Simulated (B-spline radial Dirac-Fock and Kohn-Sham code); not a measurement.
Photoelectron lines of Bk⁷⁺ at 670 eV

System: Bk⁷⁺ in the configuration [Rn] 5f4.

Level of theory: the independent-particle Dirac-Slater model, thresholds from Dirac-Fock; a radial finite-basis atomic code. The asymmetry parameter β is from the dipole term alone. Kinetic energies are from the vacuum level. Open shells are spread statistically over j, without multiplet splitting.

The last column is dσ/dΩ = σ/(4π) · [1 + β P₂(cos θ)] at θ = 90° from the polarisation vector of linearly polarised light.

```
subshell  electrons  binding (eV)  kinetic (eV)  σ (kb)      β  dσ/dΩ (kb/sr)
   4f5/2          6         632.5         37.51    1560   0.74           77.7
   4f7/2          8         617.6         52.41       ?      ?              ?
      5s          2         522.7         147.3    29.6   0.88           1.32
   5p1/2          2         444.8         225.2    21.2  -0.04           1.72
   5p3/2          4         365.8         304.2     111   0.35           7.29
   5d3/2          4         247.4         422.6    90.8  -0.03           7.33
   5d5/2          6         235.2         434.8     152   0.50           9.12
   5f5/2       1.71         110.1         559.9    56.4   0.62           3.09
   5f7/2       2.29         108.2         561.8    74.7   0.68           3.92
      6s          2         158.8         511.2    9.52   1.20          0.302
   6p1/2          2         130.2         539.8    6.23   0.40          0.396
   6p3/2          4         112.5         557.5    28.2   0.72           1.44
```

Problem. What are σ and β for 4f7/2?

Solution. σ = 2210 kb, the largest of all subshells and 51 % of the total, and β = 0.59, which gives dσ/dΩ = 124 kb/sr.

Run: 16 s of CPU time on 1 thread of Neoverse-N1 (shared host), peak memory 0.41 GiB.

Values without a named source are computed, but for edge energies of neutral atoms, which are taken from tables.
